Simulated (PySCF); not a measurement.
C4H16CuN4 (SMILES C1C[NH2]->[Cu+2]2(<-[NH2]1)<-[NH2]CC[NH2]->2), charge +2, doublet (typed; the unrestricted solution is spin-contaminated), geometry from GFN2-xTB (such geometries of metal compounds can be far from the true shape); PySCF with WB97X/STO-3G.

PySCF was given this input:
```python
from pyscf import gto, scf, dft

mol = gto.Mole()
mol.atom = '''
    Cu    0.000000   -0.000000   -0.000000
    C     0.509242    2.822517    0.318485
    C     1.756782    2.263140   -0.345366
    N     1.883189    0.850754    0.067502
    N    -0.627033    1.968446   -0.082404
    H     0.350172    3.865578    0.028539
    H     0.607188    2.782063    1.405740
    H     2.639821    2.844886   -0.064008
    H     1.656934    2.299324   -1.432599
    H     2.192347    0.812360    1.040714
    H     2.602397    0.392020   -0.491421
    H    -0.866142    2.164052   -1.056447
    H    -1.446854    2.201374    0.477713
    C    -1.755735   -2.267143   -0.323759
    C    -0.510290   -2.818514    0.350640
    N     0.627251   -1.969279   -0.056879
    N    -1.883407   -0.849921    0.071781
    H    -2.639661   -2.845497   -0.038227
    H    -1.652483   -2.316333   -1.410163
    H    -0.350332   -3.864966    0.073696
    H    -0.611639   -2.765054    1.437022
    H     0.869405   -2.176522   -1.027758
    H     1.445310   -2.195473    0.508549
    H    -2.195610   -0.799890    1.043491
    H    -2.600853   -0.397921   -0.494841
'''
mol.basis = 'sto-3g'
mol.charge = 2
mol.spin = 1
mol.verbose = 4
mol.build()

mf = dft.UKS(mol)
mf.xc = 'wb97x'
mf.kernel()
```

What the program printed (banner, timings and long lists left out):

```
PySCF version 2.14.0

[INPUT] verbose = 4
[INPUT] num. atoms = 25
[INPUT] num. electrons = 95
[INPUT] charge = 2
[INPUT] spin (= nelec alpha-beta = 2S) = 1
[INPUT] symmetry False subgroup None
[INPUT] Mole.unit = angstrom
[INPUT] Symbol           X                Y                Z      unit          X                Y                Z       unit  Magmom
[INPUT]  1 Cu     0.000000000000   0.000000000000   0.000000000000 AA    0.000000000000   0.000000000000   0.000000000000 Bohr   0.0
[INPUT]  2 C      0.509242000000   2.822517000000   0.318485000000 AA    0.962327911126   5.333784111929   0.601849424782 Bohr   0.0
[INPUT]  3 C      1.756782000000   2.263140000000  -0.345366000000 AA    3.319836840566   4.276714781548  -0.652647152737 Bohr   0.0
[INPUT]  4 N      1.883189000000   0.850754000000   0.067502000000 AA    3.558711450794   1.607692059378   0.127560292860 Bohr   0.0
[INPUT]  5 N     -0.627033000000   1.968446000000  -0.082404000000 AA   -1.184920641064   3.719823830996  -0.155720991569 Bohr   0.0
[INPUT]  6 H      0.350172000000   3.865578000000   0.028539000000 AA    0.661729176491   7.304883733144   0.053930893869 Bohr   0.0
[INPUT]  7 H      0.607188000000   2.782063000000   1.405740000000 AA    1.147419026122   5.257337131286   2.656463602346 Bohr   0.0
[INPUT]  8 H      2.639821000000   2.844886000000  -0.064008000000 AA    4.988538707875   5.376055395609  -0.120957589781 Bohr   0.0
[INPUT]  9 H      1.656934000000   2.299324000000  -1.432599000000 AA    3.131151466480   4.345092631639  -2.707219756326 Bohr   0.0
[INPUT] 10 H      2.192347000000   0.812360000000   1.040714000000 AA    4.142935400012   1.535137914552   1.966664434001 Bohr   0.0
[INPUT] 11 H      2.602397000000   0.392020000000  -0.491421000000 AA    4.917817597390   0.740810435352  -0.928651101860 Bohr   0.0
[INPUT] 12 H     -0.866142000000   2.164052000000  -1.056447000000 AA   -1.636771164983   4.089465599317  -1.996395495118 Bohr   0.0
[INPUT] 13 H     -1.446854000000   2.201374000000   0.477713000000 AA   -2.734157802231   4.159993957738   0.902746736144 Bohr   0.0
[INPUT] 14 C     -1.755735000000  -2.267143000000  -0.323759000000 AA   -3.317858297313  -4.284279355225  -0.611815840363 Bohr   0.0
[INPUT] 15 C     -0.510290000000  -2.818514000000   0.350640000000 AA   -0.964308344104  -5.326219538252   0.662613568317 Bohr   0.0
[INPUT] 16 N      0.627251000000  -1.969279000000  -0.056879000000 AA    1.185332601360  -3.721397972857  -0.107485732239 Bohr   0.0
[INPUT] 17 N     -1.883407000000  -0.849921000000   0.071781000000 AA   -3.559123411089  -1.606117917516   0.135646430947 Bohr   0.0
[INPUT] 18 H     -2.639661000000  -2.845497000000  -0.038227000000 AA   -4.988236351696  -5.377210018272  -0.072238560564 Bohr   0.0
[INPUT] 19 H     -1.652483000000  -2.316333000000  -1.410163000000 AA   -3.122740295500  -4.377234983292  -2.664821860995 Bohr   0.0
[INPUT] 20 H     -0.350332000000  -3.864966000000   0.073696000000 AA   -0.662031532671  -7.303727220756   0.139265256476 Bohr   0.0
[INPUT] 21 H     -0.611639000000  -2.765054000000   1.437022000000 AA   -1.155830197103  -5.225194779633   2.715578014975 Bohr   0.0
[INPUT] 22 H      0.869405000000  -2.176522000000  -1.027758000000 AA    1.642937341327  -4.113030484091  -1.942181142331 Bohr   0.0
[INPUT] 23 H      1.445310000000  -2.195473000000   0.508549000000 AA    2.731240065095  -4.148842683877   0.961018330921 Bohr   0.0
[INPUT] 24 H     -2.195610000000  -0.799890000000   1.043491000000 AA   -4.149101576356  -1.511573029778   1.971912203449 Bohr   0.0
[INPUT] 25 H     -2.600853000000  -0.397921000000  -0.494841000000 AA   -4.914899860253  -0.751961709213  -0.935113965206 Bohr   0.0

nuclear repulsion = 820.84425488561
number of shells = 48
number of NR pGTOs = 222
number of NR cGTOs = 74
basis = sto-3g
ecp = {}

******** <class 'pyscf.dft.uks.UKS'> ********
method = UKS
initial guess = minao
damping factor = 0
level_shift factor = 0
DIIS = <class 'pyscf.scf.diis.CDIIS'>
diis_start_cycle = 1
diis_space = 8
diis_damp = 0
SCF conv_tol = 1e-09
SCF conv_tol_grad = None
SCF max_cycles = 50
direct_scf = True
direct_scf_tol = 1e-13
number electrons alpha = 48  beta = 47
XC library pyscf.dft.libxc version 7.1.2
    S. Lehtola, C. Steigemann, M. J. T. Oliveira, and M. A. L. Marques,  SoftwareX 7, 1–5 (2018)
XC functionals = wb97x
    J.-D. Chai and M. Head-Gordon,  J. Chem. Phys. 128, 084106 (2008)
radial grids:
    Treutler-Ahlrichs [JCP 102, 346 (1995); DOI:10.1063/1.469408] (M4) radial grids

becke partition: Becke, JCP 88, 2547 (1988); DOI:10.1063/1.454033
pruning grids: <function nwchem_prune>
grids dens level: 3
symmetrized grids: False
atomic radii adjust function: <function treutler_atomic_radii_adjust>
small_rho_cutoff = 0
Set gradient conv threshold to 3.16228e-05
tot grids = 289648
init E= -1996.91795620115

cycle= 1 E= -1974.57949197121  delta_E= 22.3  |g|= 3.71  |ddm|= 8.13

cycle= 2 E= -1987.90414099798  delta_E= -13.3  |g|= 1.86  |ddm|=  7.2
cycle= 3 E= -1956.53416168161  delta_E= 31.4  |g|= 4.04  |ddm|= 10.5
cycle= 4 E= -1996.72474004373  delta_E= -40.2  |g|= 0.824  |ddm|= 8.96
cycle= 5 E= -1997.31672177054  delta_E= -0.592  |g|= 0.445  |ddm|= 1.19
cycle= 6 E= -1997.37639475366  delta_E= -0.0597  |g|= 0.397  |ddm|= 0.295
cycle= 7 E= -1997.42852563358  delta_E= -0.0521  |g|= 0.333  |ddm|= 0.221
cycle= 8 E= -1997.54024115722  delta_E= -0.112  |g|= 0.0915  |ddm|= 0.865
cycle= 9 E= -1997.55076218262  delta_E= -0.0105  |g|= 0.0328  |ddm|= 0.304
cycle= 10 E= -1997.55444468122  delta_E= -0.00368  |g|= 0.0186  |ddm|= 0.215
cycle= 11 E= -1997.5570148084  delta_E= -0.00257  |g|= 0.0155  |ddm|= 0.198
cycle= 12 E= -1997.55974194478  delta_E= -0.00273  |g|= 0.00442  |ddm|= 0.449
cycle= 13 E= -1997.55976925373  delta_E= -2.73e-05  |g|= 0.00306  |ddm|= 0.085
cycle= 14 E= -1997.55982926056  delta_E= -6e-05  |g|= 0.0024  |ddm|= 0.0238
cycle= 15 E= -1997.55990158486  delta_E= -7.23e-05  |g|= 0.00232  |ddm|= 0.042
cycle= 16 E= -1997.55992975737  delta_E= -2.82e-05  |g|= 0.00212  |ddm|= 0.0296
cycle= 17 E= -1997.55991782137  delta_E= 1.19e-05  |g|= 0.00202  |ddm|= 0.00554
cycle= 18 E= -1997.55994665797  delta_E= -2.88e-05  |g|= 0.00165  |ddm|= 0.0381
cycle= 19 E= -1997.55995488079  delta_E= -8.22e-06  |g|= 0.000752  |ddm|= 0.0261
cycle= 20 E= -1997.55996309886  delta_E= -8.22e-06  |g|= 0.000781  |ddm|= 0.0119
cycle= 21 E= -1997.5599599854  delta_E= 3.11e-06  |g|= 0.000701  |ddm|= 0.00403
cycle= 22 E= -1997.55995947566  delta_E= 5.1e-07  |g|= 0.000581  |ddm|= 0.00546
cycle= 23 E= -1997.55996152751  delta_E= -2.05e-06  |g|= 0.000498  |ddm|= 0.00588
cycle= 24 E= -1997.55996605314  delta_E= -4.53e-06  |g|= 0.000408  |ddm|= 0.0105
cycle= 25 E= -1997.5599694803  delta_E= -3.43e-06  |g|= 0.000339  |ddm|= 0.0103
cycle= 26 E= -1997.55997178954  delta_E= -2.31e-06  |g|= 0.000322  |ddm|= 0.00781
cycle= 27 E= -1997.55997170854  delta_E= 8.1e-08  |g|= 0.000329  |ddm|= 0.00106
cycle= 28 E= -1997.5599716156  delta_E= 9.29e-08  |g|= 0.000309  |ddm|= 0.00152
cycle= 29 E= -1997.55997176228  delta_E= -1.47e-07  |g|= 0.000304  |ddm|= 0.00208
cycle= 30 E= -1997.55997196404  delta_E= -2.02e-07  |g|= 0.000302  |ddm|= 0.0013
cycle= 31 E= -1997.55997188936  delta_E= 7.47e-08  |g|= 0.000302  |ddm|= 0.000515
cycle= 32 E= -1997.55997182084  delta_E= 6.85e-08  |g|= 0.000303  |ddm|= 0.000907
cycle= 33 E= -1997.55997179014  delta_E= 3.07e-08  |g|= 0.000304  |ddm|= 0.000685
cycle= 34 E= -1997.55997203439  delta_E= -2.44e-07  |g|= 0.000304  |ddm|= 0.00284
cycle= 35 E= -1997.559972575  delta_E= -5.41e-07  |g|= 0.00032  |ddm|= 0.00192
cycle= 36 E= -1997.55997107461  delta_E= 1.5e-06  |g|= 0.000261  |ddm|= 0.0056
cycle= 37 E= -1997.55997120329  delta_E= -1.29e-07  |g|= 0.000261  |ddm|= 0.0019
cycle= 38 E= -1997.5599712707  delta_E= -6.74e-08  |g|= 0.000262  |ddm|= 0.000651
cycle= 39 E= -1997.55997124461  delta_E= 2.61e-08  |g|= 0.000263  |ddm|= 0.000572
cycle= 40 E= -1997.5599713411  delta_E= -9.65e-08  |g|= 0.000275  |ddm|= 0.00146
cycle= 41 E= -1997.55997111791  delta_E= 2.23e-07  |g|= 0.000245  |ddm|= 0.00329
cycle= 42 E= -1997.55997088348  delta_E= 2.34e-07  |g|= 0.000224  |ddm|= 0.00235
cycle= 43 E= -1997.5599709364  delta_E= -5.29e-08  |g|= 0.000245  |ddm|= 0.00199
cycle= 44 E= -1997.55997086536  delta_E= 7.1e-08  |g|= 0.000218  |ddm|= 0.00187
cycle= 45 E= -1997.55997107174  delta_E= -2.06e-07  |g|= 0.000213  |ddm|= 0.00145
cycle= 46 E= -1997.55997100511  delta_E= 6.66e-08  |g|= 0.00021  |ddm|= 0.000339
cycle= 47 E= -1997.55997097065  delta_E= 3.45e-08  |g|= 0.00021  |ddm|= 0.000965
cycle= 48 E= -1997.55997088658  delta_E= 8.41e-08  |g|= 0.000206  |ddm|= 0.000632
cycle= 49 E= -1997.55997086478  delta_E= 2.18e-08  |g|= 0.000206  |ddm|= 0.000449
cycle= 50 E= -1997.55997081704  delta_E= 4.77e-08  |g|= 0.000204  |ddm|= 0.000482
SCF not converged.
SCF energy = -1997.55997081704 after 50 cycles  <S^2> = 1.3644673  2S+1 = 2.5412338
```

Convergence was not reached.
